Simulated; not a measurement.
All-electron atom: Er3+ in [Xe] 4f11.

All-electron calculation, Dirac Kohn-Sham, RPBE, spin-unpolarised, spherical densities, finite nucleus; open shells fill j = l - 1/2 first; Fermi nuclear charge, rms radius 5.2516 fm. Program: a radial shooting solver on a logarithmic mesh with Libxc functionals.

Energy parts (eV):
total: -356394.14
kinetic: 393298.84
electron-nucleus: -879653.36
Hartree: 137544.15
exchange-correlation: -7583.77

Orbitals (lengths in bohr, moments of r in powers of bohr; r(90%) holds 90 % of the orbital's charge):
\begin{tabular}{lrrrr}
orbital & occ. & eigenvalue (eV) & r(90%) & <r^4> \\ \hline
1s1/2 & 2 & -57328.63 & 0.0369 & 8.646e-07 \\
2s1/2 & 2 & -9653.344 & 0.134 & 0.0001338 \\
2p1/2 & 2 & -9196.311 & 0.118 & 0.00008190 \\
2p3/2 & 4 & -8279.587 & 0.128 & 0.0001118 \\
3s1/2 & 2 & -2189.059 & 0.330 & 0.005076 \\
3p1/2 & 2 & -1988.429 & 0.323 & 0.004556 \\
3p3/2 & 4 & -1795.893 & 0.342 & 0.005744 \\
3d3/2 & 4 & -1452.750 & 0.314 & 0.004040 \\
3d5/2 & 6 & -1410.678 & 0.319 & 0.004339 \\
4s1/2 & 2 & -458.5846 & 0.730 & 0.1234 \\
4p1/2 & 2 & -378.3472 & 0.752 & 0.1384 \\
4p3/2 & 4 & -334.9475 & 0.797 & 0.1748 \\
4d3/2 & 4 & -202.8445 & 0.866 & 0.2418 \\
4d5/2 & 6 & -194.9358 & 0.882 & 0.2609 \\
4f5/2 & 6 & -35.8725 & 1.30 & 1.529 \\
4f7/2 & 5 & -34.7172 & 1.33 & 1.659 \\
5s1/2 & 2 & -81.7566 & 1.77 & 4.260 \\
5p1/2 & 2 & -59.4333 & 2.00 & 6.855 \\
5p3/2 & 4 & -53.5711 & 2.13 & 8.962 \\
\end{tabular}

The highest occupied level is 4f7/2 at -34.717 eV. The density falls to 0.001 e/bohr^3 at r = 3.14 bohr.

Time and hardware: the run behind this took 0.16 s of wall time on one thread (processor not recorded).
